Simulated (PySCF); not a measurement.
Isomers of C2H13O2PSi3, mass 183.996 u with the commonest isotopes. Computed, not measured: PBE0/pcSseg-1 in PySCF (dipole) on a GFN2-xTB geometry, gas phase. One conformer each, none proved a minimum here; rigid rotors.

Question: Order these by rotational constant B, smallest first.
A. `[CH3:1][CH2:2][O:3][Si@H:4]([OH:5])[SiH2:6][SiH2:7][PH2:8]` with C1–C2–O3–Si4 -89°, C2–O3–Si4–O5 -60°, O3–Si4–O5–H -61°, O3–Si4–Si6–Si7 -21°, Si4–Si6–Si7–P8 -143°
B. `[CH3:1][O:2][SiH2:3][O:4][Si@H:5]([PH2:6])[CH2:7][SiH3:8]` with C1–O2–Si3–O4 -52°, O2–Si3–O4–Si5 -10°, Si3–O4–Si5–P6 79°, O4–Si5–P6–H 74° and 167°, O4–Si5–C7–Si8 -41°
C. `[CH3:1][O:2][SiH:3]([O:4][CH3:5])[P:6]([SiH3:7])[SiH3:8]` with C1–O2–Si3–O4 161°, O2–Si3–O4–C5 56°, O2–Si3–P6–Si7 62°
D. `[CH3:1][CH2:2][O:3][SiH2:4][O:5][Si@@H:6]([SiH3:7])[PH2:8]` with C1–C2–O3–Si4 -174°, C2–O3–Si4–O5 179°, O3–Si4–O5–Si6 24°, Si4–O5–Si6–Si7 -27°, O5–Si6–P8–H 179° and -88°
E. `[CH3:1][O:2][Si@@H:3]([O:4][SiH3:5])[Si@@H:6]([CH3:7])[PH2:8]` with C1–O2–Si3–O4 47°, O2–Si3–O4–Si5 76°, O2–Si3–Si6–C7 80°, Si3–Si6–P8–H -136° and -44°
F. `[CH3:1][C@@H:2]([SiH3:3])[O:4][Si@@H:5]([PH2:6])[O:7][SiH3:8]` with C1–C2–O4–Si5 84°, C2–O4–Si5–P6 35°, O4–Si5–P6–H -89° and 177°, O4–Si5–O7–Si8 -26°
G. `[OH:1][CH2:2][CH2:3][O:4][SiH2:5][P:6]([SiH3:7])[SiH3:8]` with H–O1–C2–C3 -45°, O1–C2–C3–O4 59°, C2–C3–O4–Si5 79°, C3–O4–Si5–P6 39°, O4–Si5–P6–Si7 65°

Answer: A (448.0 MHz), G (497.5 MHz), D (572.2 MHz), F (629.8 MHz), E (720.7 MHz), C (767.1 MHz), B (855.6 MHz).

Question: Order these by rotational constant A, smallest first.
A. `[CH3:1][C@@H:2]([SiH3:3])[O:4][Si@@H:5]([PH2:6])[O:7][SiH3:8]` with C1–C2–O4–Si5 84°, C2–O4–Si5–P6 35°, O4–Si5–P6–H -89° and 177°, O4–Si5–O7–Si8 -26°
B. `[CH3:1][O:2][SiH2:3][O:4][Si@H:5]([PH2:6])[CH2:7][SiH3:8]` with C1–O2–Si3–O4 -52°, O2–Si3–O4–Si5 -10°, Si3–O4–Si5–P6 79°, O4–Si5–P6–H 74° and 167°, O4–Si5–C7–Si8 -41°
C. `[OH:1][CH2:2][CH2:3][O:4][SiH2:5][P:6]([SiH3:7])[SiH3:8]` with H–O1–C2–C3 -45°, O1–C2–C3–O4 59°, C2–C3–O4–Si5 79°, C3–O4–Si5–P6 39°, O4–Si5–P6–Si7 65°
D. `[CH3:1][O:2][Si@@H:3]([O:4][SiH3:5])[Si@@H:6]([CH3:7])[PH2:8]` with C1–O2–Si3–O4 47°, O2–Si3–O4–Si5 76°, O2–Si3–Si6–C7 80°, Si3–Si6–P8–H -136° and -44°
E. `[CH3:1][O:2][CH2:3][O:4][SiH2:5][P:6]([SiH3:7])[SiH3:8]` with C1–O2–C3–O4 -70°, O2–C3–O4–Si5 -48°, C3–O4–Si5–P6 175°, O4–Si5–P6–Si7 66°
F. `[CH3:1][CH2:2][O:3][Si@H:4]([OH:5])[SiH2:6][SiH2:7][PH2:8]` with C1–C2–O3–Si4 -89°, C2–O3–Si4–O5 -60°, O3–Si4–O5–H -61°, O3–Si4–Si6–Si7 -21°, Si4–Si6–Si7–P8 -143°
G. `[CH3:1][CH2:2][O:3][SiH2:4][O:5][Si@@H:6]([SiH3:7])[PH2:8]` with C1–C2–O3–Si4 -174°, C2–O3–Si4–O5 179°, O3–Si4–O5–Si6 24°, Si4–O5–Si6–Si7 -27°, O5–Si6–P8–H 179° and -88°

Answer: B (868.0 MHz), D (1083 MHz), A (1118 MHz), G (1379 MHz), F (1478 MHz), C (1679 MHz), E (1715 MHz).

Question: Order these by radius of gyration √(Σ m r²/M), smallest first.
A. `[CH3:1][O:2][SiH:3]([O:4][CH3:5])[P:6]([SiH3:7])[SiH3:8]` with C1–O2–Si3–O4 161°, O2–Si3–O4–C5 56°, O2–Si3–P6–Si7 62°
B. `[CH3:1][O:2][Si@@H:3]([O:4][SiH3:5])[Si@@H:6]([CH3:7])[PH2:8]` with C1–O2–Si3–O4 47°, O2–Si3–O4–Si5 76°, O2–Si3–Si6–C7 80°, Si3–Si6–P8–H -136° and -44°
C. `[OH:1][CH2:2][CH2:3][O:4][SiH2:5][P:6]([SiH3:7])[SiH3:8]` with H–O1–C2–C3 -45°, O1–C2–C3–O4 59°, C2–C3–O4–Si5 79°, C3–O4–Si5–P6 39°, O4–Si5–P6–Si7 65°
D. `[CH3:1][C@@H:2]([SiH3:3])[O:4][Si@@H:5]([PH2:6])[O:7][SiH3:8]` with C1–C2–O4–Si5 84°, C2–O4–Si5–P6 35°, O4–Si5–P6–H -89° and 177°, O4–Si5–O7–Si8 -26°
E. `[CH3:1][CH2:2][O:3][Si@H:4]([OH:5])[SiH2:6][SiH2:7][PH2:8]` with C1–C2–O3–Si4 -89°, C2–O3–Si4–O5 -60°, O3–Si4–O5–H -61°, O3–Si4–Si6–Si7 -21°, Si4–Si6–Si7–P8 -143°
F. `[CH3:1][CH2:2][O:3][SiH2:4][O:5][Si@@H:6]([SiH3:7])[PH2:8]` with C1–C2–O3–Si4 -174°, C2–O3–Si4–O5 179°, O3–Si4–O5–Si6 24°, Si4–O5–Si6–Si7 -27°, O5–Si6–P8–H 179° and -88°
G. `[CH3:1][O:2][SiH2:3][O:4][Si@H:5]([PH2:6])[CH2:7][SiH3:8]` with C1–O2–Si3–O4 -52°, O2–Si3–O4–Si5 -10°, Si3–O4–Si5–P6 79°, O4–Si5–P6–H 74° and 167°, O4–Si5–C7–Si8 -41°

Answer: A (2.293 Å), G (2.374 Å), B (2.475 Å), D (2.501 Å), F (2.528 Å), C (2.595 Å), E (2.784 Å).

| SMILES | point group | Ia (u·Å²) | Ib (u·Å²) | Ic (u·Å²) | κ | μa (D) | μb (D) | μc (D) |
| --- | --- | --- | --- | --- | --- | --- | --- | --- |
| CO[Si@@H](O[SiH3])[Si@@H](C)P | C1 | 466.85 | 701.21 | 1085.79 | -0.17 | 1.07 | 1.22 | 0.41 |
| OCCO[SiH2]P([SiH3])[SiH3] | C1 | 301.03 | 1015.91 | 1161.63 | -0.90 | 2.13 | 0.35 | 0.15 |
| CCO[Si@H](O)[SiH2][SiH2]P | C1 | 341.98 | 1128.02 | 1381.45 | -0.85 | 1.63 | 0.41 | 2.03 |
| C[C@@H]([SiH3])O[Si@@H](P)O[SiH3] | C1 | 451.86 | 802.44 | 1048.37 | -0.54 | 0.83 | 0.59 | 0.41 |
| CCO[SiH2]O[Si@@H]([SiH3])P | C1 | 366.43 | 883.23 | 1102.50 | -0.75 | 2.25 | 0.55 | 0.70 |
| CO[SiH2]O[Si@H](P)C[SiH3] | C1 | 582.22 | 590.67 | 900.22 | 0.92 | 0.49 | 1.09 | 0.57 |
| CO[SiH](OC)P([SiH3])[SiH3] | C1 | 455.35 | 658.82 | 820.78 | -0.39 | 1.46 | 0.43 | 0.29 |
| COCO[SiH2]P([SiH3])[SiH3] | C1 | 294.71 | 1026.02 | 1203.58 | -0.89 | 0.93 | 0.28 | 0.16 |

Run times: 8 timed runs behind this (PBE0/pcSseg-1 NMR shielding; inputs of 21 atoms) took 44 s to 2.5 min of wall time each (median 52 s), on one thread of various Arm Neoverse and Intel Xeon processors. The hosts were shared, so the times are rough.
